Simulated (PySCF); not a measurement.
**SnClH3: computed shieldings and shifts**

SnClH3, ClH3Sn, point group C3v.

Cartesian coordinates in Å; atom numbers follow the order of the lines, from 1:
```xyz
5

Sn    0.015   -0.020   -0.197
Cl    0.014   -0.051    2.162
H     1.653   -0.040   -0.677
H    -0.778    1.420   -0.659
H    -0.829   -1.420   -0.691
```

GIAO calculations in PySCF on the PBE0-D3(BJ)/def2-SVP structure: isolated species, scalar relativity only through the core potential, equivalent atoms averaged; basis pcSseg-1 (def2-TZVP on Sn).

(1) Give the isotropic shieldings (ppm) with B3LYP, PBE0.

(2) And the chemical shifts, against references computed in the same way?

(3) Which part of the shielding of Cl2 depends on the functional?

## Answers

(1) 
```csv
atoms,environment,B3LYP,PBE0
Cl2,chlorine bonded to Sn,1053,1070
H3/H4/H5,hydrogen on a Sn bonded to Cl,25.81,25.67
HOMO–LUMO gap (eV),–,7.09,7.62
```

(2) 
```
   atoms  nucleus, reference  B3LYP  PBE0
     Cl2           35Cl, HCl   -122  -127
H3/H4/H5             1H, TMS   5.57  5.60
```

(3) Diamagnetic: B3LYP 1148, PBE0 1148 ppm; paramagnetic: B3LYP -95, PBE0 -77 ppm. The diamagnetic part, set mainly by inner electrons, hardly moves; the paramagnetic part goes with low-lying magnetically allowed excitations and carries the spread.

Sn is described by an effective core potential, so it has no shielding of its own here; spin–orbit effects on the atoms bonded to it, which can be large, are absent, and the values of these neighbours are rough.

Wall times with 5 atoms in the input: B3LYP/pcSseg-1 Sn:def2-TZVP NMR shielding, 3 s; PBE0/pcSseg-1 Sn:def2-TZVP NMR shielding, 4.8 s. They ran on one thread of Arm Neoverse V1. Each time covers all that its run computed. The hosts were shared with other jobs, which can slow a run.
